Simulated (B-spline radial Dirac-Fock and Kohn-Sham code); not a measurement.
**Form factor and incoherent scattering function of Sg⁹⁸⁺**

System: Sg⁹⁸⁺ in the configuration [He] 2s2 2p4 (predicted ground configuration).

Level of theory: relativistic Hartree-Fock (Dirac-Fock) wave functions, averaged over the configuration; an atomic code on a B-spline grid. f₀ is the Fourier transform of the spherical electron density, S the Waller-Hartree incoherent function, and s = sin θ/λ.

| s (Å⁻¹) | f₀ | S |
| --- | --- | --- |
| 0 | 8.000 | 0.000 |
| 0.09 | 7.999 | 0.001 |
| 0.11 | 7.999 | 0.002 |
| 0.14 | 7.998 | 0.003 |
| 0.17 | 7.997 | 0.004 |
| 0.21 | 7.995 | 0.006 |
| 0.25 | 7.994 | 0.008 |
| 0.31 | 7.990 | 0.013 |
| 0.38 | 7.985 | 0.019 |
| 0.47 | 7.977 | 0.030 |
| 0.57 | 7.967 | 0.044 |
| 0.7 | 7.950 | 0.066 |
| 0.85 | 7.926 | 0.097 |
| 1.04 | 7.890 | 0.144 |
| 1.27 | 7.836 | 0.213 |
| 1.56 | 7.755 | 0.318 |
| 1.9 | 7.640 | 0.464 |
| 2.33 | 7.468 | 0.682 |
| 2.85 | 7.225 | 0.985 |
| 3.48 | 6.886 | 1.396 |
| 4.26 | 6.418 | 1.945 |
| 5.21 | 5.811 | 2.628 |
| 6.37 | 5.065 | 3.419 |

f₀ starts at the number of electrons, 8. The sum of ⟨r²⟩ over the electrons is 0.01400 bohr².

Values without a named source are computed, but for edge energies of neutral atoms, which are taken from tables.
